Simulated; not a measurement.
`NBOCN` + ethanol → `CCOCN` + `NBO`  (substitution at a C–O bond)

Gas-phase electronic energies from the program, PBE0-D4/def2-TZVP geometries. CCSD(T)/CBS is the MP2 limit (def2-TZVPP, def2-QZVPP) plus CCSD(T) − MP2 in def2-TZVPP, frozen cores. This one scheme is used for every species. Functionals use def2-TZVPP. One conformer a species, not always the lowest.

`NBOCN`:

Cartesian coordinates in Å:
```
N -2.010 0.287 -1.338
B -0.717 0.442 -0.830
O -0.075 -0.654 -0.319
C 1.158 -0.484 0.332
N 0.955 -0.007 1.675
H -2.522 1.042 -1.754
H -2.502 -0.590 -1.310
H -0.174 1.512 -0.879
H 1.658 -1.460 0.273
H 1.775 0.253 -0.194
H 0.657 -0.749 2.295
H 1.797 0.409 2.050
```

`CCO`:

Z-matrix (Å, degrees):
```
C
C 1 1.513
H 1 1.092 2 110.6
H 1 1.093 2 110.8 3 120.4
H 1 1.095 2 111.1 3 -120.1
O 2 1.413 1 112.9 3 56.8
H 2 1.099 1 110.2 3 -178.8
H 2 1.093 1 110.3 3 -60.9
H 6 0.961 2 108.2 1 58.8
```

`CCOCN`:

Cartesian coordinates in Å:
```
C -2.012 -0.778 0.368
C -0.990 0.286 0.058
O 0.287 -0.302 0.024
C 1.310 0.633 -0.263
N 2.593 0.028 -0.294
H -3.014 -0.346 0.400
H -1.803 -1.239 1.335
H -1.996 -1.559 -0.395
H -1.019 1.082 0.819
H -1.211 0.762 -0.911
H 1.108 1.101 -1.238
H 1.302 1.424 0.500
H 2.633 -0.695 -1.001
H 2.812 -0.397 0.598
```

`NBO`:

```xyz
7

N     0.588    0.559    0.695
B    -0.291    0.034   -0.256
O    -0.211   -1.300   -0.561
H     1.278   -0.003    1.165
H     0.583    1.524    0.964
H    -1.096    0.751   -0.787
H    -0.852   -1.564   -1.221
```

Question: Is it downhill or uphill in electronic energy at CCSD(T)/CBS, and by how much? (Best estimate.)

Answer: Computed: Downhill: ΔE = -0.28 eV.

Question: What do these levels give: ωB97X-V, B2PLYP, HF/def2-TZVPP, MP2/def2-TZVPP, CCSD(T)/def2-TZVPP, SCS-MP2/def2-QZVPP? (Best estimate.)

Answer: Computed: ωB97X-V -0.27, B2PLYP -0.28, HF/def2-TZVPP -0.25, MP2/def2-TZVPP -0.30, CCSD(T)/def2-TZVPP -0.28, SCS-MP2/def2-QZVPP -0.28 eV.

Largest T1 diagnostic among the species: 0.012.

Wall-clock times of runs on species here (7 to 14 atoms): PBE0-D4/def2-TZVPP single point (4 runs), 1.8 to 3.2 s each on 2 to 4 threads; CCSD(T)/def2-QZVPP single point, 6.5 s on one NVIDIA H100 GPU, with 2 threads; MP2/def2-QZVPP single point (3 runs), 15 to 33 s each on 2 to 4 threads; CCSD(T)/def2-TZVPP single point (4 runs), 18 s to 5 min each on 2 to 4 threads. The processor was Arm Neoverse V1 (where recorded). Some hosts and some GPUs were shared, and the program was a development build.
